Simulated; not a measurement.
Results of a calculation; reference values are marked as such.
Sg, 106 electrons, occupied as [Rn] 5f14 6d2 7s2 7p2 (not the ground configuration).

Code: a radial shooting solver on a logarithmic mesh with Libxc functionals. Model: Dirac Kohn-Sham, exchange-only B88, spin-unpolarised, spherical densities, finite nucleus; open shells fill j = l - 1/2 first; Fermi nuclear charge, rms radius 5.97 fm (estimated from 0.836 A^(1/3) + 0.57 fm).

Energy parts (eV):
| part | energy |
|---|---|
| total | -1108624.30 |
| kinetic | 1495588.72 |
| electron-nucleus | -2989614.47 |
| Hartree | 402389.40 |
| exchange | -16987.95 |

Orbitals (lengths in bohr, moments of r in powers of bohr; r(max) is where P^2 peaks; r(90%) holds 90 % of the orbital's charge):
| orbital | occ. | eigenvalue (eV) | r(max) | r(90%) |
|---|---|---|---|---|
| 1s1/2 | 2 | -165131.4 | 0.006081 | 0.0205 |
| 2s1/2 | 2 | -32677.64 | 0.03845 | 0.0718 |
| 2p1/2 | 2 | -31748.10 | 0.02596 | 0.0611 |
| 2p3/2 | 4 | -23775.71 | 0.03692 | 0.0775 |
| 3s1/2 | 2 | -8612.094 | 0.1098 | 0.175 |
| 3p1/2 | 2 | -8167.050 | 0.1004 | 0.167 |
| 3p3/2 | 4 | -6264.024 | 0.1218 | 0.197 |
| 3d3/2 | 4 | -5565.801 | 0.09253 | 0.175 |
| 3d5/2 | 6 | -5218.864 | 0.09792 | 0.183 |
| 4s1/2 | 2 | -2376.825 | 0.2431 | 0.362 |
| 4p1/2 | 2 | -2163.832 | 0.2377 | 0.361 |
| 4p3/2 | 4 | -1633.967 | 0.2774 | 0.418 |
| 4d3/2 | 4 | -1300.291 | 0.2635 | 0.417 |
| 4d5/2 | 6 | -1209.981 | 0.2741 | 0.432 |
| 4f5/2 | 6 | -770.6237 | 0.2262 | 0.418 |
| 4f7/2 | 8 | -744.7094 | 0.2307 | 0.426 |
| 5s1/2 | 2 | -578.2557 | 0.4889 | 0.714 |
| 5p1/2 | 2 | -486.4724 | 0.4957 | 0.735 |
| 5p3/2 | 4 | -341.9068 | 0.5726 | 0.854 |
| 5d3/2 | 4 | -207.9463 | 0.5984 | 0.936 |
| 5d5/2 | 6 | -186.9498 | 0.6214 | 0.976 |
| 6s1/2 | 2 | -93.2965 | 1.001 | 1.53 |
| 6p1/2 | 2 | -63.5096 | 1.067 | 1.69 |
| 6p3/2 | 4 | -38.2247 | 1.274 | 2.07 |
| 5f5/2 | 6 | -34.6412 | 0.6978 | 1.32 |
| 5f7/2 | 8 | -30.9385 | 0.7125 | 1.36 |
| 7s1/2 | 2 | -8.1850 | 2.459 | 4.18 |
| 6d3/2 | 2 | -6.8681 | 1.639 | 3.21 |
| 6d5/2 | 0 | -5.2613 | 1.745 | 3.51 |
| 7p1/2 | 2 | -3.0271 | 3.008 | 5.65 |
| 7p3/2 | 0 | -1.3121 | 3.933 | 7.93 |

The highest occupied level is 7p1/2 at -3.027 eV. The configuration is held as typed, so some empty levels lie below it. The density falls to 0.001 e/bohr^3 at r = 5.15 bohr.

Run time: the run behind this needed 0.29 s of wall time on one thread (processor not recorded).
